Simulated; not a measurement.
As3+, 30 electrons, occupied as [Ar] 3d9.5 4s2 4p0.5 (fractional occupations, a model configuration). Method: Dirac Kohn-Sham, PBE, spin-unpolarised, spherical densities, point nucleus; open shells fill j = l - 1/2 first; computed with a radial shooting solver on a logarithmic mesh with Libxc functionals.

Normalised radial functions P(r) = r R(r) (large component), r in bohr:

```
   r/bohr * 3p1/2, o 4p1/2 (the largest magnitude, 1.39, reaches the edge; | marks zero, & curves that meet)
 0.003362                             &
 0.004413                             &
 0.005747                             &
 0.007483                             &
 0.009744                             o*
  0.01269                             o*
  0.01652                             |o*
  0.02151                             |o *
  0.02824                             |o  *
  0.03677                             | o   *
  0.04788                             |  o     *
  0.06234                             |   o      *
  0.08118                             |   o         *
   0.1057                             |   o         *
   0.1376                             |   o        *
   0.1807                             | o    *
   0.2352                          * o|
   0.3063               *        o    |
   0.3989     *                o      |
   0.5194  *                   o      |
   0.6763      *                   o  |
   0.8806             *               |   o
    1.156                     *       |          o
    1.505                          *  |              o
     1.96                            *|              o
    2.552                             *          o
    3.323                             *     o
    4.327                             * o
    5.634                             &
```

3p1/2: eigenvalue -177.63 eV, 1 radial node at r = 0.220 bohr, <r> = 0.606 bohr, 90 % of the charge inside 0.928 bohr. 4p1/2: eigenvalue -34.691 eV, 2 radial nodes at r = 0.213, 0.754 bohr, <r> = 1.95 bohr, 90 % of the charge inside 2.88 bohr.

Cost: the run behind this took 0.15 s (wall time) on one thread (processor not recorded).
